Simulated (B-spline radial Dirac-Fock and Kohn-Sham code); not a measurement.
These are calculated numbers from a radial B-spline solver; the model is Dirac-Fock energy differences between relaxed states, corrected for Breit and QED terms. Free neutral atoms.

Question: Order these X-ray lines by photon energy, lowest first.
A. Pa Lβ1
B. Ru Kβ1
C. Md Lγ3
D. I Kβ1
E. Sn Kα2
F. U Lβ3

Answer: A (16702.7 eV), F (17454.1 eV), B (21653.4 eV), E (25042.0 eV), C (26968.6 eV), D (32290.4 eV).
